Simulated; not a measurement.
Values are calculated unless marked as measured or tabulated.
How relativity changes the ionisation of the lawrencium ion Lr56+ ([Kr] 4d10 4f1) to Lr57+ ([Kr] 4d10). Spin-unpolarised spherical Kohn-Sham, LDA (Slater exchange, Perdew-Wang correlation), point nucleus unless stated (finite: rms radius 5.9465 fm), a radial shooting solver on a logarithmic mesh with Libxc functionals. A level marked "c x" has the speed of light scaled by that factor and shares open shells by 2j + 1; other Dirac levels either fill j = l - 1/2 first or share by 2j + 1.

level                               E(Lr56+) (hartree)  E(Lr57+) (hartree)  IE (eV)   HOMO  <r> HOMO (bohr)
non-rel.                                   -31276.9517         -31154.5981   3329.4     4f           0.2485
scalar-rel.                                -35240.7106         -35119.5412   3297.2     4f           0.2493
scalar-rel., finite nucleus                -35183.8324         -35062.6561   3297.4     4f           0.2493
Dirac, 2j+1 shares                         -35474.7435         -35353.6851   3294.2  4f7/2           0.2511
Dirac, low j first                         -35475.4032         -35353.6851   3312.1  4f5/2           0.2474
Dirac, 2j+1 shares, finite nucleus         -35416.1093         -35295.0428   3294.4  4f7/2           0.2511
Dirac, c x 1.5                             -32782.7409         -32660.9062   3315.3  4f7/2           0.2495
Dirac, c x 3                               -31618.4295         -31496.1990   3326.1  4f7/2           0.2487
Dirac, c x 10                              -31306.8784         -31184.5356   3329.1  4f7/2           0.2485

NIST Atomic Spectra Database: 3250 eV (theoretical). The relativistic part of the total energy of Lr56+ is -4139 hartree (Dirac, 2j+1 shares, finite nucleus), 13 % of the non-relativistic value. Spin polarisation and multiplet splitting of open shells are left out at every level.

Beside tabulated values, note that relativity, absent from the non-relativistic runs, is large for the heavy elements, and spin-unpolarised runs miss the spin-polarisation part of the exchange energy of open shells, and scalar-relativistic runs lack spin-orbit coupling.

Timing: 18 timed runs behind this took 0.1 to 0.18 s of wall time each (median 0.15 s), on one thread (processor not recorded).
